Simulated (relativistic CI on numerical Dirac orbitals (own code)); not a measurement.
## Fr XXVII: computed level list

Calculated at this level of theory: Dirac-Coulomb-Breit CI, separate exchange-only KLI orbitals for each configuration, model QED, unscaled Slater integrals (own radial code, finite nucleus).

CI space (outside the closed core [Kr] 4d10): 4f14 5s, 4f14 5p, 4f13 5s2, 4f14 5d, 4f12 5s 5p2, 4f13 5s 5p, 4f14 5f, 4f12 5s2 5p, 4f13 5p2, 4f14 5g, 4f12 5s 5d2, 4f12 5s2 5d, 4f13 5p 5d, 4f13 5s 5d, 4f14 6s, 4f12 5s 5p 5d. Levels of other configurations are missing.

The lowest level is 4f14 5s 2S_1/2, with 100 % of that term; Hund's rules for 4f14 5s give 2S with J = 1/2, in agreement.

```tsv
No.	Configuration	Term	J	E (cm⁻¹)	%	Landé g	jj configuration (%)
1	4f14 5s	2S	1/2	0	100	1.999	5s (100)
2	4f14 5p	2P°	1/2	469056	100	0.663	5p1/2 (100)
3	4f13 5s2	2F°	7/2	732485	99	1.139	4f7/2^7 (99)
4	4f13 5s2	2F°	5/2	794943	99	0.852	4f5/2^5 4f7/2^8 (99)
5	4f14 5p	2P°	3/2	865961	100	1.332	5p3/2 (100)
6	4f13 5s 5p	4D	7/2	1142154	36	1.201	4f7/2^7 5s 5p1/2 (100)
7	4f13 5s 5p	2G	7/2	1174743	34	1.107	4f7/2^7 5s 5p1/2 (97)
8	4f13 5s 5p	4G	9/2	1177474	38	1.189	4f7/2^7 5s 5p1/2 (98)
9	4f13 5s 5p	2D	5/2	1181368	29	1.083	4f7/2^7 5s 5p1/2 (95)
10	4f13 5s 5p	4G	5/2	1206921	57	0.759	4f5/2^5 4f7/2^8 5s 5p1/2 (97)
11	4f13 5s 5p	2D	5/2	1241358	34	1.014	4f5/2^5 4f7/2^8 5s 5p1/2 (97)
12	4f13 5s 5p	2G	7/2	1242100	42	0.990	4f5/2^5 4f7/2^8 5s 5p1/2 (97)
13	4f13 5s 5p	4F	3/2	1247392	49	0.661	4f5/2^5 4f7/2^8 5s 5p1/2 (98)
14	4f13 5s 5p	4G	11/2	1539074	100	1.270	4f7/2^7 5s 5p3/2 (100)
15	4f13 5s 5p	2D	3/2	1549424	67	0.919	4f7/2^7 5s 5p3/2 (96)
16	4f13 5s 5p	4D	5/2	1553499	41	1.154	4f7/2^7 5s 5p3/2 (97)
17	4f13 5s 5p	2F	7/2	1559762	33	1.223	4f7/2^7 5s 5p3/2 (99)
18	4f13 5s 5p	4F	9/2	1560560	59	1.249	4f7/2^7 5s 5p3/2 (100)
19	4f13 5s 5p	4D	1/2	1591968	100	-0.009	4f5/2^5 4f7/2^8 5s 5p3/2 (100)
20	4f14 5d	2D	3/2	1599354	98	0.799	5d3/2 (98)
21	4f13 5s 5p	4D	3/2	1606581	50	0.879	4f5/2^5 4f7/2^8 5s 5p3/2 (96)
22	4f13 5s 5p	2G	9/2	1610706	56	1.135	4f5/2^5 4f7/2^8 5s 5p3/2 (94)
23	4f13 5s 5p	2F	5/2	1619170	28	1.037	4f5/2^5 4f7/2^8 5s 5p3/2 (82)
24	4f13 5s 5p	4F	7/2	1623546	32	1.103	4f5/2^5 4f7/2^8 5s 5p3/2 (99)
25	4f13 5s 5p	2D	5/2	1629130	66	1.136	4f7/2^7 5s 5p3/2 (80)
26	4f13 5s 5p	2G	9/2	1630871	83	1.140	4f7/2^7 5s 5p3/2 (93)
27	4f13 5s 5p	2F	7/2	1644973	73	1.115	4f7/2^7 5s 5p3/2 (96)
28	4f14 5d	2D	5/2	1675420	96	1.196	5d5/2 (96)
29	4f13 5p2	2F°	7/2	1681490	35	1.141	4f7/2^7 5p1/2^2 (99)
30	4f13 5s 5p	2D	3/2	1689149	76	0.719	4f5/2^5 4f7/2^8 5s 5p3/2 (97)
31	4f13 5s 5p	2G	7/2	1693885	71	0.949	4f5/2^5 4f7/2^8 5s 5p3/2 (98)
32	4f13 5s 5p	2F	5/2	1707276	77	0.875	4f5/2^5 4f7/2^8 5s 5p3/2 (97)
33	4f13 5p2	2F°	5/2	1747945	38	0.851	4f5/2^5 4f7/2^8 5p1/2^2 (99)
34	4f12 5s2 5p	4G°	11/2	1938084	60	1.201	4f7/2^6 5p1/2 (96)
35	4f12 5s2 5p	2I°	13/2	1944438	44	1.117	4f7/2^6 5p1/2 (95)
36	4f12 5s2 5p	2F°	7/2	1951893	32	1.192	4f7/2^6 5p1/2 (99)
37	4f12 5s2 5p	2G°	9/2	1956144	35	1.087	4f7/2^6 5p1/2 (99)
38	4f12 5s2 5p	2D°	3/2	1990193	42	1.016	4f7/2^6 5p1/2 (91)
39	4f12 5s2 5p	2F°	5/2	1992202	45	0.906	4f7/2^6 5p1/2 (90)
40	4f12 5s2 5p	4I°	11/2	2000633	53	0.993	4f5/2^5 4f7/2^7 5p1/2 (100)
41	4f12 5s2 5p	4G°	9/2	2002125	34	1.045	4f5/2^5 4f7/2^7 5p1/2 (99)
42	4f12 5s2 5p	4G°	7/2	2012139	32	1.025	4f5/2^5 4f7/2^7 5p1/2 (99)
43	4f12 5s2 5p	2H°	9/2	2016955	32	0.996	4f5/2^5 4f7/2^7 5p1/2 (97)
44	4f12 5s2 5p	4F°	5/2	2018199	40	1.131	4f5/2^5 4f7/2^7 5p1/2 (98)
45	4f12 5s2 5p	2F°	7/2	2024188	30	1.058	4f5/2^5 4f7/2^7 5p1/2 (99)
```

Energies count from the lowest computed level; ° marks odd parity. Filled j subshells are mostly left out of the jj labels.

The mean weight of the leading LS term, summed over parents, in these 45 levels is 57 %, and that of the leading jj configuration (from the same eigenvectors) 97 %, so jj coupling describes them better and the LS labels are nominal.

At this charge transitions that keep the count of f electrons are usually good to a few per cent. Levels that differ in their count of f electrons can be misplaced by several ten thousand cm⁻¹, since the correlation energy of f electrons is missing or only estimated; rates across such gaps can be off by orders of magnitude.

LS names give the leading component of a level, which can be under half, so a name can repeat, a term be missing and a line seem to break the LS rules.

The run behind this took 2 s of wall time on one thread (processor not recorded).
